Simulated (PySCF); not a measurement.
SMILES F[C@@H]1C=C[C@@H]2C[C@]12Cl, C6H6ClF

Molfile (atoms numbered from 1):
```
C6H6ClF
     RDKit          3D

 14 15  0  0  0  0  0  0  0  0999 V2000
    0.6678   -1.4235    1.6429 F   0  0  0  0  0  0  0  0  0  0  0  0
    0.7695   -1.0298    0.3227 C   0  0  2  0  0  0  0  0  0  0  0  0
    1.5115    0.2793    0.2030 C   0  0  0  0  0  0  0  0  0  0  0  0
    0.7806    1.2155   -0.3867 C   0  0  0  0  0  0  0  0  0  0  0  0
   -0.5735    0.7190   -0.7275 C   0  0  2  0  0  0  0  0  0  0  0  0
   -1.4153    0.2995    0.4553 C   0  0  0  0  0  0  0  0  0  0  0  0
   -0.5961   -0.7187   -0.2709 C   0  0  2  0  0  0  0  0  0  0  0  0
   -1.3759   -1.9852   -1.1905 Cl  0  0  0  0  0  0  0  0  0  0  0  0
    1.2751   -1.8543   -0.1962 H   0  0  0  0  0  0  0  0  0  0  0  0
    2.5083    0.3782    0.5919 H   0  0  0  0  0  0  0  0  0  0  0  0
    1.0920    2.2222   -0.6016 H   0  0  0  0  0  0  0  0  0  0  0  0
   -1.0611    1.0521   -1.6297 H   0  0  0  0  0  0  0  0  0  0  0  0
   -1.0988    0.5810    1.4487 H   0  0  0  0  0  0  0  0  0  0  0  0
   -2.4847    0.2642    0.3165 H   0  0  0  0  0  0  0  0  0  0  0  0
  1  2  1  0
  2  3  1  0
  3  4  2  0
  4  5  1  0
  5  6  1  0
  6  7  1  0
  7  8  1  6
  7  2  1  0
  7  5  1  0
  2  9  1  6
  3 10  1  0
  4 11  1  0
  5 12  1  6
  6 13  1  0
  6 14  1  0
M  END
```

Level of theory: TDDFT B3LYP/def2-SVPD circular dichroism and optical rotation, one conformer, gas phase in PySCF 2.14.0. Geometry: GFN2-xTB.

States above about 7.2 eV (minus the energy of the highest occupied orbital) lie near or above the ionisation threshold and depend on the basis.

Question: Assign R or S to each stereocentre.

Answer: C2 R, C5 S, C7 R.

Question: Which excitations and rotatory strengths does the calculation give?

Answer: Rotatory strengths R in 10⁻⁴⁰ esu² cm², velocity form and length form (origin at the centre of mass); f in length form.
| state | E (eV) | λ (nm) | f | R (velocity) | R (length) | main |
| --- | --- | --- | --- | --- | --- | --- |
| 1 | 5.58 | 222 | 0.036 | -34.2 | -37.8 | HOMO→LUMO 0.87, HOMO−1→LUMO 0.09 |
| 2 | 6.24 | 199 | 0.037 | +4.5 | +6.5 | HOMO−1→LUMO 0.81 |
| 3 | 6.37 | 195 | 0.013 | +6.4 | +5.1 | HOMO→LUMO+1 0.86 |
| 4 | 6.83 | 182 | 0.027 | +22.9 | +23.8 | HOMO−2→LUMO 0.84, HOMO−3→LUMO 0.09 |
| 5 | 6.90 | 180 | 0.018 | +33.2 | +29.0 | HOMO→LUMO+2 0.59, HOMO−1→LUMO+1 0.33 |
| 6 | 7.02 | 177 | 0.008 | +2.6 | +2.4 | HOMO−1→LUMO+1 0.57, HOMO→LUMO+2 0.36 |
| 7 | 7.41 | 167 | 0.013 | +7.6 | +11.4 | HOMO→LUMO+3 0.75, HOMO→LUMO+4 0.09 |
| 8 | 7.50 | 165 | 0.013 | -4.5 | -4.7 | HOMO→LUMO+4 0.76, HOMO→LUMO+3 0.10 |
| 9 | 7.59 | 163 | 0.007 | -20.1 | -20.1 | HOMO−3→LUMO 0.40, HOMO−2→LUMO+1 0.37 |
| 10 | 7.62 | 163 | 0.002 | +2.2 | +1.6 | HOMO−1→LUMO+2 0.46, HOMO→LUMO+5 0.36 |
| 11 | 7.69 | 161 | 0.008 | -20.1 | -19.8 | HOMO−2→LUMO+1 0.33, HOMO−3→LUMO 0.28 |
| 12 | 7.74 | 160 | 0.067 | +37.9 | +37.8 | HOMO−1→LUMO+2 0.39, HOMO→LUMO+5 0.37 |

Among the states computed, the strongest CD band (largest |R|) is state 12. The largest dissymmetry factor in size, g = 4R/(D+G), with D and G the electric and magnetic dipole strengths, is -0.034 for state 9 (velocity form, f = 0.007), among bands with |R| over 0.5. The mirror image has the same energies and oscillator strengths and all R with the opposite sign.

Timing: a run of the PySCF calculation behind this (14 atoms in its input) took 1.8 min of wall time on one thread of Arm Neoverse V1, with a peak memory of 0.93 GiB. The host was shared with other jobs.
